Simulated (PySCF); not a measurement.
B(H)3(PH3) cation (BH6P), SMILES B.P (of its parts, which are bonded in the computed structure), charge +1, multiplicity 2. Atoms are numbered in the order given.

```xyz
8

B     -0.1551    -1.3072     0.0000
H      0.8593    -1.9211     0.4980
H     -1.1868    -1.8758     0.0000
H      0.8593    -1.9211    -0.4980
P      0.0095     0.5881     0.0000
H     -0.6120     1.1799     1.1115
H     -0.6120     1.1799    -1.1115
H      1.3258     1.0725     0.0000
```
Charge +1, spin multiplicity 2.

Geometry: r2SCAN-D4/def2-TZVP. The multiplicity is an assumed one; other spin states were not compared. The isomer is the one that the SMILES or the coordinates give; other isomers of the formula were not compared.

Computed with PySCF with TDA-LC-ωPBE/def2-SVPD.

Vertical excitations. The molecule is in vacuum.

```
state    energy (eV)  λ (nm)      f                                                 main pairs
-------  -----------  ------  -----  ---------------------------------------------------------
root 1          4.74     262  0.000                                           β HOMO→LUMO 95 %
root 2          6.42     193  0.003                       α HOMO→LUMO 15 %, β HOMO−1→LUMO 69 %
root 3          6.69     185  0.000                       α HOMO→LUMO 76 %, β HOMO−1→LUMO 15 %
root 4          7.49     165  0.151                                         α HOMO→LUMO+2 85 %
root 5          7.65     162  0.013                     α HOMO→LUMO+1 54 %, α HOMO→LUMO+3 36 %
root 6          7.95     156  0.003                     α HOMO→LUMO+3 45 %, α HOMO→LUMO+1 30 %
root 7          8.37     148  0.082                     α HOMO→LUMO+4 61 %, β HOMO−2→LUMO 24 %
root 8          8.62     144  0.022  α HOMO→LUMO+4 21 %, α HOMO→LUMO+2 7 %, β HOMO−2→LUMO 53 %
root 9          8.73     142  0.002                                         β HOMO−3→LUMO 76 %
root 10         8.85     140  0.003                     α HOMO−1→LUMO 35 %, β HOMO→LUMO+1 39 %
```
Unrestricted roots are not spin-pure.
